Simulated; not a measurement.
Q: These are the eigenvalues of the occupied orbitals of an atom or ion with whole-number occupations (Ry). All-electron calculation, scalar-relativistic Kohn-Sham, PBE, spin-polarised, spherical densities, point nucleus. Program: a radial shooting solver on a logarithmic mesh with Libxc functionals.

1s down: -11345.64
1s up: -11345.64
2s up: -2220.731
2s down: -2220.729
2p up: -1752.304
2p down: -1752.302
3s up: -580.8112
3s down: -580.7985
3p up: -454.2126
3p down: -454.1988
3d up: -364.6777
3d down: -364.6662
4s up: -158.0906
4s down: -158.0817
4p up: -117.0310
4p down: -117.0238
4d up: -82.90293
4d down: -82.89467
4f up: -49.06952
4f down: -49.05679
5s up: -37.83146
5s down: -37.79388
5p up: -24.56543
5p down: -24.51914
5d up: -12.69314
5d down: -12.64182
6s up: -6.16643
6s down: -6.11355
6p up: -3.04283
6p down: -2.98781
5f up: -1.86704
5f down: -1.81222
7s up: -0.92578
7s down: -0.88232
6d up: -0.71827

Which element is it, and in what charge state? The configuration may be excited. Open shells, if any, are filled with parallel spins first.

A: Z = 103, lawrencium, charge +1: Lr+ in [Rn] 5f13 6d1 7s2. The list shows which subshells hold electrons but not how many an open one holds; the 1s level, -5672.8 hartree, gives Z - s = 106.5 by -(Z - s)^2/2, which with screening and relativity narrows Z to a few neighbours, and the depths of the outer levels then fix element, charge and occupations together.

Time and hardware: the calculation behind this needed 0.55 s of wall time on one thread (processor not recorded).
